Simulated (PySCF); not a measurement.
Molecule: SMILES C#C[SiH2][GeH3], C2H6GeSi.

Cartesian coordinates in Å; atom numbers follow the order of the lines, from 1:
```xyz
10

C     2.548   -1.034    0.102
C     1.667   -0.215    0.110
Si    0.270    0.996    0.116
Ge   -1.734   -0.177   -0.160
H     3.325   -1.745    0.096
H     0.302    1.709    1.399
H     0.493    1.942   -0.983
H    -2.965    0.684   -0.175
H    -1.855   -0.965   -1.431
H    -2.043   -1.191    0.902
```

Frames of a GFN2-xTB Langevin trajectory at 300 K; GIAO PBE0/pcSseg-1 shieldings in PySCF, gas phase, non-relativistic; equivalent atoms averaged within each frame.

References, each an isolated molecule treated in the same way: 13C (σ = 186.93 ppm), 29Si (σ = 349.16 ppm), 1H (σ = 31.72 ppm) vs TMS; GeMe4 for 73Ge (σ = 1330.96 ppm). The references are static minima.

Q: How do the shifts (ppm) fluctuate along the trajectory?

A: 
```tsv
time (fs)	C1	C2	Si3	Ge4	H6/H7	H8/H9/H10	H5
optimised geometry	107.3	83.0	-95.8	-371	4.48	3.22	2.01
250	107.1	86.0	-96.5	-346	4.87	4.04	2.35
425	112.8	85.8	-88.8	-375	5.14	3.67	2.41
625	113.5	91.0	-94.1	-383	5.22	3.27	3.24
800	109.4	90.9	-105.7	-355	4.58	3.48	1.36
1000	108.5	83.1	-102.0	-374	4.19	2.91	1.26
mean of frames	110.3	87.4	-97.4	-367	4.80	3.47	2.13
standard deviation	2.8	3.5	6.6	15	0.42	0.42	0.82
```

5 frames give an uncertainty of the mean of about the standard deviation over 2.2 at best, since frames this close in time may not be independent; classical motion lacks zero-point vibration, and the reference would need the same averaging.

Cost: 6 timed runs behind this (PBE0/pcSseg-1 NMR shielding; inputs of 10 atoms) needed 7.8 to 27 s of wall time each (median 8 s), on one thread of Arm Neoverse N1 or Arm Neoverse V1. The hosts were shared, so the times are rough.
